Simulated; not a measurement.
`OC[SiH](O)F` → `OCF` + `O[SiH]`  (silylene formation by 1,1-elimination)

Computed with an electronic-structure code on PBE0-D4/def2-TZVP structures; ΔE is electronic, products minus reactants. CBS: MP2 limit from def2 TZ/QZ plus the TZ coupled-cluster correction, frozen cores. This one scheme is used for every species. DFT in def2-TZVPP. HSE06 is defined as in plane-wave codes. One conformer a species, not always the lowest.

`OC[SiH](O)F`:

```xyz
10

O     1.491    0.643    0.480
C     0.150    0.423    0.933
Si   -0.766   -0.514   -0.408
O    -0.633    0.285   -1.822
F    -0.022   -1.932   -0.504
H     1.946   -0.204    0.475
H    -0.292    1.412    1.079
H     0.128   -0.078    1.909
H    -2.202   -0.776   -0.176
H     0.200    0.741   -1.966
```

`OCF`:

```xyz
6

O     0.064    0.995    0.419
C     0.121   -0.321    0.045
F     0.440   -0.444   -1.293
H    -0.712    1.404    0.025
H    -0.832   -0.846    0.183
H     0.919   -0.789    0.622
```

`O[SiH]`:

Cartesian coordinates in Å:
```
O -0.336 -0.188 -0.675
Si 0.677 0.171 0.586
H 0.117 -0.399 -1.496
H -0.459 0.416 1.584
```

```json
{"level": "BLYP-D4", "ΔE (kJ/mol)": "344.3", "difference from CCSD(T)/CBS": "-31.8"}
{"level": "HSE06-D4", "ΔE (kJ/mol)": "370.0", "difference from CCSD(T)/CBS": "-6.1"}
{"level": "ωB97X-V", "ΔE (kJ/mol)": "373.9", "difference from CCSD(T)/CBS": "-2.2"}
{"level": "B2PLYP", "ΔE (kJ/mol)": "363.1", "difference from CCSD(T)/CBS": "-13.0"}
{"level": "revPBE", "ΔE (kJ/mol)": "327.6", "difference from CCSD(T)/CBS": "-48.5"}
{"level": "PBE0", "ΔE (kJ/mol)": "363.1", "difference from CCSD(T)/CBS": "-13.0"}
{"level": "CAM-B3LYP", "ΔE (kJ/mol)": "362.9", "difference from CCSD(T)/CBS": "-13.2"}
{"level": "LC-ωPBE", "ΔE (kJ/mol)": "380.5", "difference from CCSD(T)/CBS": "4.4"}
{"level": "HF/def2-SVP", "ΔE (kJ/mol)": "330.8", "difference from CCSD(T)/CBS": "-45.3"}
{"level": "MP2/CBS(def2)", "ΔE (kJ/mol)": "399.0", "difference from CCSD(T)/CBS": "22.9"}
{"level": "CCSD(T)/CBS", "ΔE (kJ/mol)": "376.1", "difference from CCSD(T)/CBS": "0"}
```

Q: What do rigid-rotor, harmonic-oscillator terms from PBE0-D4/def2-TZVP frequencies (298.15 K, 1 bar) make of the CCSD(T)/CBS value? (An estimate is asked.)

A: the program gave: ΔZPE = -6.4 kJ/mol, ΔH = +371.6 kJ/mol, ΔS = 158 J/(mol·K), ΔG = +324.5 kJ/mol.

Largest T1 diagnostic among the species: 0.016.

At CCSD(T), def2-SVP lies −48.7 kJ/mol from the extrapolated value and def2-TZVPP −11.3 kJ/mol. From PBE to PBE0 (25 % exact exchange), in def2-TZVPP and without D4, ΔE moves by +18.6 kJ/mol. In def2-TZVPP, CCSD(T) changes the Hartree–Fock value by +6.5 kJ/mol (the triples alone add +0.4 kJ/mol) and MP2 changes it by +29.4 kJ/mol.

CCSD(T)/CBS has its own doubt, a few kJ/mol and more with outer-core shells, so smaller differences from it don't rank the levels.

Wall times of runs on species here (4 to 10 atoms): CCSD(T)/def2-SVP single point (3 runs), 0.2 to 3.2 s each on 2 to 4 threads; PBE0-D4/def2-TZVPP single point (3 runs), 0.3 to 2.7 s each on 2 to 4 threads; HSE06-D4/def2-TZVPP single point, 1 s on 2 threads; wB97X-V/def2-TZVPP single point (3 runs), 0.95 to 7 s each on 2 to 4 threads; PBE0-D4/def2-TZVP relaxation (3 runs), 2.1 to 44 s each on 2 to 4 threads; PBE0-D4/def2-TZVP vibrational analysis (3 runs), 6 to 91 s each on 2 to 4 threads. They ran on Arm Neoverse V1 or Arm Neoverse V2 (where recorded). Some hosts were shared, and the program was a development build.
